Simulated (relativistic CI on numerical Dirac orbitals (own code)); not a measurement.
## Judd-Ofelt analysis for Fm4+

Method of calculation: Dirac-Coulomb-Breit CI, separate exchange-only KLI orbitals for each configuration, model QED (radiative potential, 1s self-energy scaled to tabulated hydrogen-like ionisation energies), unscaled Slater integrals (own radial code, finite nucleus).

Configuration 5f10 alone, in intermediate coupling. Take Ω₂ = 6.42, Ω₄ = 1.17, Ω₆ = 2.53 (10⁻²⁰ cm²) and refractive index n = 1.89 as given. A_ED = 64π⁴e²ν³ n(n² + 2)²/[27h(2J + 1)] Σ Ω_λ |U^λ|², in Gaussian units with ν in cm⁻¹, and A_MD is n³ times the free-ion magnetic-dipole rate; a dash marks a rate that is forbidden or under 2 % of the level's free-ion decay.

Emitting level 5I_4 at 22982 cm⁻¹ (radiative decay alone: multiphonon quenching in a host is left out, and the level can lie too high or too low):

```csv
To,ν (cm⁻¹),U² squared,U⁴ squared,U⁶ squared,Free-ion A(M1) (s⁻¹)
5I_8,22982,0.0000,0.2673,0.2533,-
5I_7,10707,0.0000,0.0092,0.0329,-
3G_5,8248,0.3819,0.0003,0.5107,1.36
5I_6,6334,0.0019,0.0802,0.0451,-
3D_2,5006,0.0962,0.4566,0.2374,-
```

Q: Give the rates, branching ratios and the radiative lifetime.

A: The rates are:

```csv
To,λ (nm),A_ED (s⁻¹),A_MD (s⁻¹),β (%)
5I_8,435,6070,0,82.2
5I_7,934,60.4,0,0.8
3G_5,1212,1100,9.19,15.0
5I_6,1579,29.3,0,0.4
3D_2,1998,115,0,1.6
```

τ_rad = 1.35e-04 s. Computed level positions enter as ν³, so measured ones would change the rates. For the strongest line (435 nm) and an assumed effective width Δλ = 5.7 nm (300 cm⁻¹), the Füchtbauer-Ladenburg formula σ = λ⁴A/(8πcn²Δλ) gives a peak emission cross-section of 1.4 × 10⁻²⁰ cm². The line to 3G_5 has a large U² element and is therefore hypersensitive to the surroundings through Ω₂.

Time and hardware: the run behind this took 0.44 s (wall time) on one thread (processor not recorded).
